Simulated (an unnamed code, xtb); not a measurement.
Isomers of C9H6N2 in order of energy

10 gas-phase structures of C9H6N2, from a drawn sample of its isomers (lower ones may exist). Each was relaxed with GFN2-xTB; where two conformers were screened, the lower at r2SCAN-D4/def2-SVP is listed:

A. `CC1=C/C(=C\C#CC#N)C=N1`, a singlet
B. `CC1=C/C(=C/C#CC#N)C=N1`, a singlet
C. `CC#Cc1ccc(C#N)nc1`, a singlet
D. a singlet given by its coordinates
E. `CC1=C/C(=C/C#CC#N)N=C1`, a singlet
F. `C#C/C=C1\C=C(C)N=C1C#N`, a singlet
G. `C=C=Cc1cccc(C#N)n1`, a singlet
H. `C#C/C=C1/C=C(C)N=C1C#N`, a singlet
I. `C=C=Cc1ccc(C#N)nc1`, a singlet
J. `CC1=C/C(=C\C#CC#N)N=C1`, a singlet

D (Å):

```xyz
17

C     1.3400    1.5680   -1.2212
C     0.8083    0.5960   -0.4569
C     0.7426    0.6548    0.9936
C     0.1847   -0.3180    1.7477
C    -0.3981   -1.4966    1.1638
C    -0.3345   -1.5826   -0.1734
C    -0.6652   -2.3006   -1.3997
C    -0.0736   -1.2791   -2.1121
C     0.1569   -0.9447   -3.4405
N     0.3437   -0.6740   -4.5425
N     0.2751   -0.5682   -0.9380
H     1.7528    2.4530   -0.7767
H     1.3666    1.4885   -2.2930
H     1.1678    1.5320    1.4560
H     0.1618   -0.2235    2.8228
H    -0.8601   -2.2474    1.7828
H    -1.1476   -3.2216   -1.6355
```

Close contacts (Å): C1–C2 1.35, C2–C3 1.45, C2–N11 1.37, C3–C4 1.35, C4–C5 1.44, C5–C6 1.34, C6–C7 1.46, C6–N11 1.41, C7–C8 1.38, C8–C9 1.39, C8–N11 1.42, C9–N10 1.15, C1–H12 1.07, C1–H13 1.07, C3–H14 1.08, C4–H15 1.08, C5–H16 1.08, C7–H17 1.07.

**Question.** Which do you expect lowest at r2SCAN-D4/def2-SVP, and how would the others follow?

**Answer.** Calculated order at r2SCAN-D4/def2-SVP: G (0.0), C (4.4), I (4.9), J (104.5), E (108.1), A (118.5), B (120.2), D (127.9), F (131.1), H (137.7) kJ/mol. Less than 1 kcal/mol parts C and I; J and E; A and B; D and F, so the order within those pairs means little.

Energies above the lowest of each column, in kJ/mol; the last columns are at B3LYP-D3(BJ)/def2-SVP geometries and were run for some of them only (a dash: not run or not comparable):

| structure | GFN2-xTB | HF/STO-3G | r2SCAN-D4/def2-SVP | B3LYP-D3(BJ)/def2-SVP | PBE0-D4/def2-TZVP |
| --- | --- | --- | --- | --- | --- |
| G | 25.6 | 69.6 | 0.0 | 0.0 | 0.0 |
| C | 0.0 | 0.0 | 4.4 | 3.9 | 2.9 |
| I | 26.9 | 71.5 | 4.9 | 4.4 | 4.9 |
| J | 99.9 | 149.1 | 104.5 | – | – |
| E | 104.6 | 150.3 | 108.1 | – | – |
| A | 115.2 | 157.7 | 118.5 | – | – |
| B | 115.8 | 158.4 | 120.2 | – | – |
| D | 70.5 | 211.6 | 127.9 | – | – |
| F | 122.0 | 169.9 | 131.1 | – | – |
| H | 123.0 | 174.1 | 137.7 | – | – |

PBE0-D4/def2-TZVP has C and G within 1 kcal/mol of each other at the bottom, and every level picks one of them. Flexible structures stand in one conformer each, not always the lowest. Frequencies (GFN2-xTB) were run for C, G, I alone.

Over these structures GFN2-xTB departs from r2SCAN-D4/def2-SVP by 13.0 kJ/mol on average once a common shift is removed. The r2SCAN-D4/def2-SVP energy: about 1.9 s on a shared host (unnamed code).

Hardware used for the timed runs behind this: 8 threads of Arm Neoverse V1. The machines were shared with other jobs. The unnamed code was a development build.
